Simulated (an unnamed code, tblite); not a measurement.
Isomers of Si₇Au (doublet), found by a short tight-binding search and relaxed with PBE0-D4/def2-SVP in the unnamed code.

In the def2 sets Au takes a core potential; there is no spin–orbit coupling. The xTB rows come from tblite.

Other spin states weren't relaxed.

A:

Cartesian coordinates in Å:
```
Au 1.0788 0.4492 1.8542
Si 0.6503 -2.2182 -0.6633
Si -0.6441 -0.1935 -1.2514
Si -0.6020 1.6534 0.4136
Si 0.6597 1.7578 -1.6422
Si -2.3426 0.0274 0.5377
Si -0.5265 -1.3818 1.2744
Si 1.7265 -0.0943 -0.5231
```

B:

```
atom   x (Å)   y (Å)   z (Å)
 Au1  -0.299   1.399   2.791
 Si2   1.340  -1.925  -0.182
 Si3  -0.927   1.446   0.448
 Si4  -1.122   0.901  -1.861
 Si5  -1.141  -1.007  -0.022
 Si6   1.210   0.686  -0.619
 Si7   0.227  -1.064  -2.122
 Si8   0.712  -0.436   1.567
```

**Question.** Estimate their order by electronic energy at PBE0-D4/def2-TZVP, counted from the lowest.

**Answer.** A (0.0) < B (6.5), in kJ/mol.

**Question.** Do the other levels pick the same lowest one?

**Answer.** Not GFN1-xTB. Energies above each level's lowest (kJ/mol):

```tsv
level	A	B
GFN1-xTB	27.0	0.0
GFN2-xTB	0.0	99.6
PBE-D4/def2-TZVP	0.0	13.8
r2SCAN-D4/def2-TZVP	0.0	5.5
PBE0-D4/def2-TZVP	0.0	6.5
```
Point groups (tolerance 0.1 Å): A Cs, B C2v. Lower isomers may exist.

The unnamed code was a development build.
